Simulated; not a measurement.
A set of 12 reactions (ligand exchange), with CCSD(T)/CBS values in kJ/mol:

```json
{"reaction": "`OB(F)[SiH2][SiH3]` + `BN[SiH2]Cl` → `BN([SiH2][SiH3])[SiH2]Cl` + `OBF`", "ΔE": "-58.8"}
{"reaction": "`[AlH2][O]C[SiH2][SiH3]` + `[CH2]1[NH][AlH]1` → `[SiH3][SiH2][N]1[CH2][AlH]1` + `C[O][AlH2]`", "ΔE": "-85.6"}
{"reaction": "`F/C=[C](\\F)[AlH2]` + `C/C=C/S` → `C/C=C\\[S][AlH2]` + `F/C=C/F`", "ΔE": "-94.1"}
{"reaction": "`B[Se]CC` + H–F → `BF` + `CC[SeH]`", "ΔE": "-37.1"}
{"reaction": "`OBOCO` + HCl → `OBCl` + `OCO`", "ΔE": "31.2"}
{"reaction": "`N[SiH2]N[SiH](N)Cl` + `N=C(F)S` → `N=C(F)S[SiH2]N` + `N[SiH](N)Cl`", "ΔE": "7.6"}
{"reaction": "`BCC(C)C` + `CN[SiH2]N` → `BN[SiH2]NC` + `CC(C)C`", "ΔE": "-142.7"}
{"reaction": "`[CH3][GeH2][CH2]N` + `C=N` → `C=[N][GeH2][CH3]` + CH₃NH₂", "ΔE": "-25.4"}
{"reaction": "`C[SiH2][NH][AlH2]` + `BN[SiH](C)C` → `BN([SiH2]C)[SiH](C)C` + `[NH2][AlH2]`", "ΔE": "6.8"}
{"reaction": "`CC[S][SnH3]` + `N=CS` → `N=C[S][SnH3]` + `CCS`", "ΔE": "0.1"}
{"reaction": "`C[SiH2][SiH2]S` + `C=N` → `C=N[SiH2]S` + `C[SiH3]`", "ΔE": "-38.9"}
{"reaction": "`[Cl][GeH2][GeH3]` + `CCN` → `CC[NH][GeH3]` + `[Cl][GeH3]`", "ΔE": "32.8"}
```

Gas-phase electronic energies from the program, PBE0-D4/def2-TZVP geometries. CBS: MP2 limit from def2 TZ/QZ plus the TZ coupled-cluster correction, frozen cores. This one scheme is used for every species. Double bonds are as drawn, so ΔE can hold a change between cis and trans. DFT in def2-TZVPP. B3LYP here is the variant with VWN-RPA as its local correlation; programs differ in this. Elements past krypton have def2 core potentials. For Ge, Se, Sn outer-core shells are correlated without core-valence functions, which leaves a few kJ/mol of doubt a bond. Scalar relativity is left out up to krypton. Each species was taken in one conformer, which may not be the lowest.

Problem. Give the mean, mean absolute and largest difference (level minus CCSD(T)/CBS, kJ/mol) for: r2SCAN-D4, PBE0-D4, B3LYP-D4, ωB97X-V, B2PLYP, r2SCAN, B3LYP, HF/def2-TZVPP, MP2/def2-TZVPP, SCS-MP2/def2-TZVPP, CCSD/def2-TZVPP, HF/def2-QZVPP, MP2/def2-QZVPP, SCS-MP2/def2-QZVPP. (Best estimate.)

Solution. The program gave:
```
             level  mean  mean absolute  largest
         r2SCAN-D4   0.4            3.4     10.4
           PBE0-D4   2.2            4.4     12.2
          B3LYP-D4  -0.4            3.8    -13.4
           ωB97X-V  -0.3            3.0    -14.7
            B2PLYP  -1.1            5.2    -14.7
            r2SCAN   0.7            4.1     13.3
             B3LYP   1.1            8.4    -20.8
     HF/def2-TZVPP  -4.7           11.2    -40.0
    MP2/def2-TZVPP  -3.6            3.9     -9.0
SCS-MP2/def2-TZVPP  -3.7            5.0    -10.8
   CCSD/def2-TZVPP  -0.2            3.1    -10.4
     HF/def2-QZVPP  -4.9           11.9    -41.2
    MP2/def2-QZVPP  -3.4            4.0     -9.5
SCS-MP2/def2-QZVPP  -3.6            4.3    -11.1
```

The largest T1 diagnostic in the set is 0.015, for `[CH2]1[NH][AlH]1` (customary mark 0.02).

CCSD(T)/CBS is a level of theory with its own doubt, and the functionals carry their triple-zeta basis error, so these figures describe this set and don't rank the functionals.

Wall-clock times of runs on species here (2 to 21 atoms): PBE0-D4/def2-TZVPP single point (47 runs), 0.15 to 9 s each on 2 to 4 threads, plus one NVIDIA H100 GPU for 3 of the runs; r2SCAN-D4/def2-TZVPP single point (47 runs), 0.5 to 9.5 s each on 2 to 4 threads, plus one NVIDIA H100 GPU for 3 of the runs; wB97X-V/def2-TZVPP single point (47 runs), 0.4 to 16 s each on 2 to 4 threads, plus one NVIDIA H100 GPU for 3 of the runs; MP2/def2-QZVPP single point (37 runs), 4.3 to 46 s each on 2 to 4 threads, plus one NVIDIA H100 GPU for 4 of the runs; PBE0-D4/def2-TZVP relaxation (47 runs), 0.65 s to 1.9 min each on 2 to 4 threads, plus one NVIDIA H100 GPU for 4 of the runs; PBE0-D4/def2-TZVP vibrational analysis (30 runs), 1.2 s to 6.3 min each on 2 to 4 threads, plus one NVIDIA H100 GPU for one of the runs. They ran on various AMD EPYC, Arm Neoverse and Intel Xeon processors (where recorded). Some hosts and some GPUs were shared, so the times are rough. The program was a development build.
